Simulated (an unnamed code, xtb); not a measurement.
**Relative energy of two structures of C3H8AlLi**

We compare a, a singlet given by its coordinates, with b, a singlet given by its coordinates. Both are isolated molecules in the gas phase, relaxed with r2SCAN-D4/def2-SVP.

a (Å):

```yaml
atoms:
  - { symbol: C, position_ang: [-0.0719, 0.6146, -1.6039] }
  - { symbol: C, position_ang: [-0.8810, 1.7340, -0.8715] }
  - { symbol: C, position_ang: [-2.7054, -1.0836, -0.7790] }
  - { symbol: Al, position_ang: [-1.1963, 0.0416, 0.0292] }
  - { symbol: Li, position_ang: [-1.0722, -1.1296, -2.1548] }
  - { symbol: H, position_ang: [1.0144, 0.7096, -1.4457] }
  - { symbol: H, position_ang: [-0.2211, 0.6391, -2.7122] }
  - { symbol: H, position_ang: [-0.2742, 2.5517, -0.4584] }
  - { symbol: H, position_ang: [-1.6992, 2.1502, -1.4781] }
  - { symbol: H, position_ang: [-0.5179, -0.5710, 1.3369] }
  - { symbol: H, position_ang: [-3.5370, -1.0889, -0.0547] }
  - { symbol: H, position_ang: [-3.1684, -0.6769, -1.7048] }
  - { symbol: H, position_ang: [-2.5212, -2.1694, -0.9456] }
```

Close contacts (Å): C1–C2 1.56, C1–Al4 2.06, C1–Li5 2.08, C2–Al4 1.94, C3–Al4 2.05, C3–Li5 2.14, Al4–Li5 2.48, C1–H6 1.10, C1–H7 1.12, C2–H8 1.10, C2–H9 1.10, C3–H11 1.10, C3–H12 1.11, C3–H13 1.11, Al4–H10 1.60, Li5–H7 2.04, Li5–H12 2.19, Li5–H13 2.15.

b (Å):

```xyz
13

C    -2.0352    0.3611   -0.4480
C     1.0976    0.1490    0.4820
C     1.1549   -1.1803    0.7282
Al   -0.1610    1.2109   -0.7854
Li   -0.8888   -0.3953    1.0482
H    -2.2032   -0.7170   -0.6629
H    -2.6004    0.8716   -1.2445
H    -2.6197    0.6107    0.4671
H     1.9265    0.7154    0.9405
H     1.9486   -1.6796    1.3023
H     0.4201   -1.8888    0.2891
H     0.2729    0.9034   -2.3007
H    -0.2179    2.7398   -0.2881
```

Close contacts (Å): C1–Al4 2.09, C1–Li5 2.03, C2–C3 1.35, C2–Al4 2.08, C2–Li5 2.14, C3–Li5 2.21, Al4–Li5 2.54, C1–H6 1.11, C1–H7 1.10, C1–H8 1.11, C2–H9 1.10, C3–H10 1.10, C3–H11 1.11, Al4–H12 1.61, Al4–H13 1.61, Li5–H6 2.18, Li5–H8 2.08, Li5–H11 2.13.

Energies in hartree; the thermal terms are from r2SCAN-D4/def2-SVP harmonic frequencies (ideal gas, rigid rotor, one conformer each, 298.15 K, 1 atm) and include the zero-point energy:

```
                              a           b
E, CCSD(T)/def2-SVP  −368.025966  −368.037033
    E, MP2/def2-SVP  −367.953607  −367.960092
  E, MP2/def2-TZVPP  −368.322453  −368.326274
  zero-point energy     0.094814     0.091581
       H(298 K) − E     0.103576     0.100881
       G(298 K) − E     0.064510     0.060159
```

Q: Correct the CCSD(T) difference for the basis set by the MP2 change, then work out ΔE, ΔE₀, ΔH and ΔG for a → b in kJ/mol (1 Eh = 2625.50 kJ/mol) and the equilibrium ratio [b]/[a].

A: 1. Differences b − a: CCSD(T) −0.011067, MP2 in the small set −0.006485, MP2 in the large set −0.003821 Eh.
2. ΔE = −0.011067 + (−0.003821 − (−0.006485)) = −0.008403 Eh = −22.06 kJ/mol.
3. ΔE₀ = ΔE + ΔZPE = −0.008403 + (−0.003233) Eh = −30.55 kJ/mol.
4. ΔH = ΔE + (−0.002695) Eh = −29.14 kJ/mol.
5. ΔG = ΔE + (−0.004351) Eh = −33.49 kJ/mol, so ΔS = (ΔH − ΔG)/T = +14.6 J/(mol K).
6. kT = 0.9442 mEh, so K = [b]/[a] = exp(−ΔG/kT) = exp(+13.51) ≈ 7.4 × 10^5.

Structure b is favoured at this temperature. An error of 4 kJ/mol in ΔG would change K by a factor of 5. Mirror images and further conformers aren't counted.

Other levels gave ΔE = −8.9 (r2SCAN-D4/def2-SVP); −48.4 (HF/def2-SVP); −17.0 (MP2/def2-SVP); −29.1 (CCSD(T)/def2-SVP) kJ/mol. The correlated steps freeze 8 core orbitals; the last core shell of Li is correlated, in a basis made for valence electrons. Programs: unnamed code.

The unnamed code was a development build.
